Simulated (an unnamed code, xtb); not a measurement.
**Relative energy of two isomers of C5H11NS**

Structure a is `CCC/C=C(/N)S`, a singlet and structure b is `CCCCC(N)=S`, a singlet. Both are isolated molecules in the gas phase, relaxed with B3LYP-D3(BJ)/def2-SVP; each stands in its lowest conformer found.

Problem. Which of the two would you expect CCSD(T)/def2-SVP + ΔMP2/def2-TZVPP electronic energies to favour?

Solution. Structure b; the calculation gives E(b) − E(a) = −0.650 eV.

How the difference moves with the method:

```json
{"level": "B3LYP-D3(BJ)/def2-SVP", "geometry": "B3LYP-D3(BJ)/def2-SVP", "E(b) − E(a) (eV)": "−0.740", "departure from the last row (eV)": "−0.091", "job, with rough time for the two": "optimisation, 4.6 min"}
{"level": "HF/def2-SVP", "geometry": "B3LYP-D3(BJ)/def2-SVP", "E(b) − E(a) (eV)": "−0.850", "departure from the last row (eV)": "−0.201", "job, with rough time for the two": "part of the CCSD(T) run"}
{"level": "MP2/def2-SVP", "geometry": "B3LYP-D3(BJ)/def2-SVP", "E(b) − E(a) (eV)": "−0.746", "departure from the last row (eV)": "−0.096", "job, with rough time for the two": "part of the CCSD(T) run"}
{"level": "CCSD(T)/def2-SVP", "geometry": "B3LYP-D3(BJ)/def2-SVP", "E(b) − E(a) (eV)": "−0.718", "departure from the last row (eV)": "−0.068", "job, with rough time for the two": "single point"}
{"level": "CCSD(T)/def2-SVP + ΔMP2/def2-TZVPP", "geometry": "B3LYP-D3(BJ)/def2-SVP", "E(b) − E(a) (eV)": "−0.650", "departure from the last row (eV)": "", "job, with rough time for the two": "single point, 3.9 min"}
```

As drawn, b has 1 C–C, 1 C=S, 1 C–H in place of 1 C=C, 1 C–S, 1 S–H.

None of the levels shown reverses the order. The largest departure from CCSD(T)/def2-SVP + ΔMP2/def2-TZVPP is that of HF/def2-SVP, 0.201 eV. Levels run at GFN2-xTB geometries aren't shown. The last row adds to CCSD(T) the change of the MP2 difference between the two basis sets, here +0.068 eV.

With thermal terms from frequencies at re-optimised GFN2-xTB minima (ideal gas, soft modes damped towards free rotors, one conformer each, 298.15 K, 1 atm): the zero-point term adds +0.106 eV; ΔH is −0.550 and ΔG −0.551 eV.

The correlated steps freeze 11 core orbitals. Codes used: unnamed code, xtb 6.7.1; the last row on 2 threads of Arm Neoverse V2 on a shared host.

Wall-clock times with 18 atoms in the input: unnamed code (10 runs), 0.32 s to 3.7 min each. They ran on 2 threads of Arm Neoverse V2. Each time covers all that its run computed. The machines were shared with other jobs. The unnamed code was a development build.
